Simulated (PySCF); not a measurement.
Ranking problems on computed properties.

All species are isolated and taken at one optimised geometry, non-relativistic unless stated. Electronic properties by PySCF.

Dipoles, sizes and rotational constants follow the conformer. The torsions of the flexible species, by atom-mapped SMILES:
- `[NH2:1][Si@@H:2]1[CH:3][C@H:4]([F:5])[CH:6]=[CH:7]1`: H–N1–Si2–C3 52°, H–N1–Si2–C3 -88°
- `[CH3:1][CH2:2][C+:3]([O:4][CH:5]=[O:6])[C:7]([Cl:8])[Cl:9]`: C1–C2–C3–O4 -62°, C2–C3–O4–C5 -30°, C3–O4–C5–O6 6°, C2–C3–C7–Cl8 -4°
- `[N:1]#[C:2][C@@H:3]1[CH:4]=[CH:5][CH:6][C@@H:7]1[SH:8]`: H–S8–C7–C6 -57°
- `[CH2:1]=[CH:2]/[CH:3]=[N:4]/[SiH2:5][SH+:6]`: C1–C2–C3–N4 -178°, C3–N4–Si5–S6 -40°, H–S6–Si5–N4 -119°
- `[CH2:1]=[C:2]([SiH2:3][SiH3:4])[C:5]([F:6])[F:7]`: C1–C2–Si3–Si4 -109°, C1–C2–C5–F6 -1°
- `[S-:1][CH2:2][c:3]1[cH:4][cH:5][n:6][cH:7][cH:8]1`: S1–C2–C3–C4 -88°
- `[NH2:1][Si@@H:2]1[CH:3]=[CH:4][C:5]([F:6])[CH2:7]1`: H–N1–Si2–C3 55°, H–N1–Si2–C3 -83°

The conformers of `N#C[C@@H]1C=[C]C[C@@H]1S` [doublet state] aren't listed.

Task: Rank by isotropic g value, lowest first (unrestricted B3LYP/pcH-1, mean-field spin–orbit at GFN2-xTB geometries).
A. `C=C/C=N/[SiH2][SH+]` [radical]
B. `C(=O)O[C+]([C](Cl)Cl)CC` [radical]
C. `N[Si@@H]1[CH][C@H](F)C=C1` [radical]
D. `N#C[C@@H]1C=[C]C[C@@H]1S` [radical]
E. `N(=C)[SiH2]` [radical]
F. `[SiH2]([SiH3])C(=C)[C](F)F` [radical]
G. `C([C@@H]1C=C[CH][C@@H]1S)#N` [radical]

Result: G (2.00214), C (2.00246), D (2.00270), E (2.00294), F (2.00338), A (2.01100), B (2.01251).

Task: Rank by smallest rotational constant, highest first (GFN2-xTB).
A. `C=C/C=N/[SiH2][SH+]` [radical]
B. `N[Si@@H]1C=C[C](F)C1` [radical]
C. `[S-]CC1=CC=NC=C1`
D. `CC[C+](OC=O)[C](Cl)Cl` [radical]
E. `[H]/N=C\[SiH2]` [radical]

Result: E (4.958 GHz), B (1.224 GHz), C (1.026 GHz), A (0.791 GHz), D (0.600 GHz).

Timing: 10 timed runs behind this (inputs of 7 to 15 atoms) needed 19 s to 2.4 min of wall time each (median 44 s), on one thread of various AMD EPYC and Arm Neoverse processors. The hosts were shared, so the times are rough.
